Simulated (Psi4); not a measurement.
Here is a job for Psi4.
```
memory 2 GB

molecule mol {
0 2
C     0.776639   -0.108025   -0.026089
C    -0.679178    0.098557    0.005015
H     1.445869    0.690591    0.226322
H     1.184905   -1.087008   -0.181906
H    -1.085918   -0.072996    1.012042
H    -0.938840    1.121188   -0.267949
H    -1.190783   -0.594965   -0.662065
}

set {
  basis def2-tzvp
  reference uhf
}

energy('mp2')
print_variables()
```

Problem. Give the nuclear repulsion energy of this geometry, as printed by Psi4 1.11.

Solution. 37.2771 Eh

Problem. Estimate the number of basis functions that MP2/def2-TZVP returns for this input.

Solution. 92

Problem. What is the computed total energy (MP2/def2-TZVP)?

Solution. -78.9797 Eh

The total energy belongs to the state on which the SCF converged, which isn't shown to be the lowest.
